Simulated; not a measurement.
Cost and result for the atomization energy of `C[SiH](F)[SiH2]F` (11 atoms, 10 bonds).

Z-matrix (Å, degrees):
```
C
Si 1 1.858
H 1 1.093 2 110.7
H 1 1.094 2 110.1 3 -119.5
H 1 1.092 2 111.1 3 120.7
F 2 1.609 1 109.0 3 -57.4
Si 2 2.353 1 112.3 3 -178.2
H 2 1.490 1 110.8 3 60.1
F 7 1.609 2 109.7 1 46.3
H 7 1.486 2 112.7 1 166.5
H 7 1.489 2 110.1 1 -71.8
```

The species carries charge 0 and has multiplicity 1. All single points use the PBE0-D4/def2-TZVP geometry. It is one conformer, not always the lowest. Program: an electronic-structure code. All runs use 4 threads of a server CPU on a shared host. Times are those of one run each, without the atoms' runs, and a repeat can differ threefold. Electronic energies, without spin–orbit coupling; frozen cores. CCSD(T)/CBS adds CCSD(T) − MP2 in def2-TZVPP to the MP2 limit, and its time is that of the two runs behind it. T1 = 0.012. B3LYP takes the VWN-RPA correlation (the form of Gaussian; ORCA's B3LYP/G).

CCSD(T)/CBS is a level of theory with its own doubt, some kJ/mol a heavy atom from the limit and from the frozen cores, so smaller differences don't rank the functionals.

```
                             level  functions  wall time
   PBE-D4/def2-TZVPP (with forces)        261      1.4 s
                PBE0-D4/def2-TZVPP        261      1.6 s
r2SCAN-D4/def2-TZVPP (with forces)        261      2.3 s
 B3LYP-D4/def2-TZVPP (with forces)        261      2.6 s
                 B2PLYP/def2-TZVPP        261      2.9 s
                ωB97X-V/def2-TZVPP        261      3.9 s
  ωB97M-V/def2-TZVPP (with forces)        261      5.5 s
                    MP2/def2-QZVPP        491       12 s
                CCSD(T)/def2-TZVPP        261       42 s
                 CCSD(T)/CBS(def2)          –       53 s
```

**Question.** What atomization energy does each give, and how far from CCSD(T)/CBS? (Estimate.)

**Answer.** The program gave:
```json
{"level": "PBE-D4/def2-TZVPP (with forces)", "atomization (kcal/mol)": "952.5", "difference from CCSD(T)/CBS": "-1.1", "per bond": "-0.1"}
{"level": "PBE0-D4/def2-TZVPP", "atomization (kcal/mol)": "941.2", "difference from CCSD(T)/CBS": "-12.4", "per bond": "-1.2"}
{"level": "r2SCAN-D4/def2-TZVPP (with forces)", "atomization (kcal/mol)": "950.9", "difference from CCSD(T)/CBS": "-2.7", "per bond": "-0.3"}
{"level": "B3LYP-D4/def2-TZVPP (with forces)", "atomization (kcal/mol)": "947.2", "difference from CCSD(T)/CBS": "-6.4", "per bond": "-0.6"}
{"level": "B2PLYP/def2-TZVPP", "atomization (kcal/mol)": "939.3", "difference from CCSD(T)/CBS": "-14.3", "per bond": "-1.4"}
{"level": "ωB97X-V/def2-TZVPP", "atomization (kcal/mol)": "955.1", "difference from CCSD(T)/CBS": "1.5", "per bond": "0.1"}
{"level": "ωB97M-V/def2-TZVPP (with forces)", "atomization (kcal/mol)": "950.7", "difference from CCSD(T)/CBS": "-2.9", "per bond": "-0.3"}
{"level": "MP2/def2-QZVPP", "atomization (kcal/mol)": "956.3", "difference from CCSD(T)/CBS": "2.7", "per bond": "0.3"}
{"level": "CCSD(T)/def2-TZVPP", "atomization (kcal/mol)": "928.1", "difference from CCSD(T)/CBS": "-25.5", "per bond": "-2.6"}
{"level": "CCSD(T)/CBS(def2)", "atomization (kcal/mol)": "953.6", "difference from CCSD(T)/CBS": "0.0", "per bond": "0.0"}
```

From PBE to PBE0 (25 % exact exchange), in def2-TZVPP and without D4, the atomization energy moves by −10.5 kcal/mol: exact exchange takes away binding that semilocal exchange gives to molecules. The D4 term adds +8.4 kcal/mol with B3LYP and +4.4 kcal/mol with PBE0; it sums over pairs of atoms, weighted by their polarisabilities, and B3LYP, whose exchange is more repulsive, gets the larger term. In def2-TZVPP, CCSD(T) changes the Hartree–Fock value by +203.2 kcal/mol (the triples alone add +10.2 kcal/mol) and MP2 changes it by +215.9 kcal/mol; breaking electron pairs costs correlation energy, which Hartree–Fock lacks.

Wall-clock times of runs on species here (11 atoms): PBE-D4/def2-TZVPP single point, 1.4 s; r2SCAN-D4/def2-TZVPP single point, 2.5 s; B3LYP-D4/def2-TZVPP single point, 2.6 s; wB97M-V/def2-TZVPP single point, 5.5 s; MP2/def2-QZVPP single point, 12 s; CCSD(T)/def2-TZVPP single point, 39 s. They ran on 4 threads of Intel Xeon 6975P-C. The machines were shared with other jobs. The program was a development build.
